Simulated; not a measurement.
Results of a calculation; reference values are marked as such.
Ionisation of the einsteinium ion Es+, [Rn] 5f11 7s1, to [Rn] 5f11 as the strength of local exchange is varied. Code: a radial shooting solver on a logarithmic mesh with Libxc functionals. Model: scalar-relativistic Kohn-Sham, Slater X-alpha exchange (alpha = 2/3 is LDA exchange), no correlation, spin-polarised, spherical densities, point nucleus; open shells are filled with parallel spins first (spin-orbit coupling, left out, can overturn this in heavy ions).

\begin{tabular}{lrrrrr}
alpha & E(Es+) (hartree) & exchange (hartree) & IE (eV) & -e of the level emptied (eV) & <r> of it (bohr) \\ \hline
0.667 & -33804.0552 & -513.7728 & 12.236 & 9.436 (7s) & 3.536 \\
0.703 & -33832.0628 & -541.9797 & 12.463 & 9.674 (7s) & 3.507 \\
0.706 & -33834.3978 & -544.3324 & 12.482 & 9.694 (7s) & 3.505 \\
0.715 & -33841.4041 & -551.3927 & 12.540 & 9.755 (7s) & 3.498 \\
0.776 & -33888.9315 & -599.3253 & 12.931 & 10.168 (7s) & 3.450 \\
0.92 & -34001.4078 & -713.0268 & 13.883 & 11.182 (7s) & 3.343 \\
1.032 & -34089.1610 & -801.9935 & 14.649 & 12.003 (7s) & 3.265 \\
\end{tabular}

NIST Atomic Spectra Database: 12.2 +/- 0.4 eV (semi-empirical). The central value is not met in this range of alpha. Open shells are spherical and high-spin; term and fine-structure splittings are not resolved. Spin-orbit splitting is averaged out at the scalar-relativistic level.

Timing: 14 timed runs behind this took 0.46 to 0.48 s of wall time each (median 0.48 s), on one thread (processor not recorded).
